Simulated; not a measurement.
Neutral astatine, configuration [Hg] 6p5 (the NIST ground configuration). All-electron calculation, scalar-relativistic Kohn-Sham, PBE, spin-polarised, spherical densities, finite nucleus; open shells are filled with parallel spins first (spin-orbit coupling, left out, can overturn this in heavy ions); Fermi nuclear charge, rms radius 5.5391 fm. Program: a radial shooting solver on a logarithmic mesh with Libxc functionals.

Normalised radial functions P(r) = r R(r), r in bohr:

```
   r/bohr * 5p down, o 6p up (the largest magnitude, 1.23, reaches the edge; | marks zero, & curves that meet)
 0.001473                             &
 0.002013                             &
 0.002728                             &
 0.003697                             o*
 0.005011                             o*
 0.006791                             |o*
 0.009203                             |o*
  0.01247                             |o  *
   0.0169                             | o  *
  0.02309                             | o    *
   0.0313                             | o     *
  0.04242                             | o    *
  0.05749                             |o *
  0.07791                         *  o|
   0.1056                   *      o  |
   0.1431                    *     o  |
   0.1939                             o*
   0.2649                             |   o        *
   0.3591                             |   o        *
   0.4866                         * o |
   0.6595      *               o      |
   0.8939  *                     o    |
    1.211            *                |   o
    1.642                       *     |            o
    2.225                            *|              o
     3.04                             *           o
     4.12                             *      o
    5.583                             *  o
    7.567                             *o
```

5p down: eigenvalue -116.80 eV, 3 radial nodes at r = 0.0662, 0.190, 0.459 bohr, <r> = 0.895 bohr, 90 % of the charge inside 1.28 bohr. 6p up: eigenvalue -6.938 eV, 4 radial nodes at r = 0.0661, 0.189, 0.445, 1.07 bohr, <r> = 2.62 bohr, 90 % of the charge inside 3.93 bohr.

Timing: the run behind this needed 0.28 s of wall time on one thread (processor not recorded).
